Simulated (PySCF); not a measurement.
**Bk(90+): ionisation energy**

Bk(90+) [He] 2s2 2p3 [2p1/2^2 2p3/2^1, M_J = 3/2] → Bk(91+) [He] 2s2 2p2 [2p1/2^2, M_J = 0], as a difference of total energies. Computed with PySCF 2.14 in an uncontracted even-tempered set (16 s from 94 bohr⁻², ratio 2.4; 14 p from 120 bohr⁻², ratio 2.4; 5 d from 400 bohr⁻², ratio 2.6; 4 f from 600 bohr⁻², ratio 2.6), with the two-component X2C-1e Hamiltonian. Correlated levels: nothing frozen; the 26 highest virtual spinors dropped. "Screened" scales the spin-orbit matrix elements by Boettger's factors to mimic the two-electron term; Breit and QED terms are absent.

```csv
method,ionisation energy (eV)
GHF (spin-free),31245.6
GMP2 (spin-free),31246.3
GHF (screened spin-orbit),29823.4
GMP2 (screened spin-orbit),29824.2
```

For this ion Breit and QED terms and the two-electron picture change, all absent here, outweigh the correlation shift from GHF to GMP2.

The spin-free rows relax to the high-spin LS determinant and lack the spin-orbit shift.

The labels give the starting determinants; with spin-orbit coupling the two ends relaxed to ⟨J²⟩ = 3.75, ⟨L²⟩ = 2.67, ⟨S²⟩ = 1.46 and ⟨J²⟩ = 0.00, ⟨L²⟩ = 1.33, ⟨S²⟩ = 1.33.

For comparison: 29800 ± 300 eV (theoretical estimate listed by NIST; NIST Atomic Spectra Database, ionization energies).
